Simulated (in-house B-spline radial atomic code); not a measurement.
Inner levels of radon as electrons are removed. A shift is the extra binding of the orbital against the neutral atom ([Xe] 4f14 5d10 6s2 6p6). The density at the nucleus is averaged over the nuclear charge. Computed with an all-electron radial atomic-structure program (B-spline basis): Dirac-Hartree-Fock, average of the configuration, finite nuclei.

```csv
ion,configuration,shift of 1s1/2 (eV),radius of 1s1/2 (bohr),Σ<r²> (bohr²),change of density at nucleus (bohr⁻³)
Rn76+,[He] 2s2 2p6,7569.21,0.015027,0.033065,-131834
Rn77+,[He] 2s2 2p5,8146.18,0.015019,0.028876,-132712
Rn78+,[He] 2s2 2p4,?,?,?,?
Rn79+,[He] 2s2 2p3,?,?,?,?
Rn80+,[He] 2s2 2p2,9908.99,0.014992,0.016864,-135894
Rn81+,[He] 2s2 2p1,?,?,?,?
Rn82+,[He] 2s2,11110.8,0.014973,0.0092965,-138500
Rn83+,[He] 2s1,11669.1,0.014972,0.0049263,-370541
Rn84+,1s2,12231.1,0.014965,0.00062313,-606527
Rn85+,1s1,13972,0.014884,0.00030806,-1.96579e+06
```

Question: Fill in the row of Rn78+.

Answer: shift of 1s1/2 (eV): 8728.47; radius of 1s1/2 (bohr): 0.01501; Σ<r²> (bohr²): 0.024781; change of density at nucleus (bohr⁻³): -133679.

Question: Fill in the row of Rn79+.

Answer: shift of 1s1/2 (eV): 9316.07; radius of 1s1/2 (bohr): 0.015001; Σ<r²> (bohr²): 0.020778; change of density at nucleus (bohr⁻³): -134739.

Question: Fill in the row of Rn81+.

Answer: shift of 1s1/2 (eV): 10507.2; radius of 1s1/2 (bohr): 0.014983; Σ<r²> (bohr²): 0.013038; change of density at nucleus (bohr⁻³): -137146.

Cost: 11 timed runs behind this took 0.12 to 1.9 s of wall time each (median 0.31 s), on one thread (processor not recorded).
